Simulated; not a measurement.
All-electron atom: Hs II in [Rn] 5f14 6d5 7s2 (the NIST ground configuration). Method: Dirac Kohn-Sham, XLYP, spin-unpolarised, spherical densities, point nucleus; open shells fill j = l - 1/2 first; computed with a radial shooting solver on a logarithmic mesh with Libxc functionals.

Normalised radial functions P(r) = r R(r) (large component), r in bohr:

```
   r/bohr * 5f5/2, o 6p3/2 (the largest magnitude, 1.21, reaches the edge; | marks zero, & curves that meet)
 0.002198                             &
 0.003003                             &
 0.004102                             *o
 0.005604                             *o
 0.007656                             * o
  0.01046                             * o
  0.01429                             *  o
  0.01952                             *   o
  0.02667                             *    o
  0.03614                             |* o
  0.04938                             o *
  0.06746                         o   |   *
  0.09216                       o     |       *
   0.1259                          o  |            *
    0.172                             |    o          *
    0.235                             |       o   *
    0.321                            o*
   0.4386            *    o           |
   0.5944  *                   o      |
    0.812   *                         |         o
    1.109            *                |                     o
    1.515                     *       |                   o
     2.07                          *  |         o
    2.828                            *|  o
    3.864                             *o
    5.279                             &
    7.212                             &
```

5f5/2: eigenvalue -53.495 eV, 1 radial node at r = 0.318 bohr, <r> = 0.794 bohr, 90 % of the charge inside 1.21 bohr. 6p3/2: eigenvalue -49.638 eV, 4 radial nodes at r = 0.0509, 0.142, 0.316, 0.686 bohr, <r> = 1.36 bohr, 90 % of the charge inside 1.96 bohr.

Time and hardware: the calculation behind this took 0.32 s on one thread (processor not recorded).
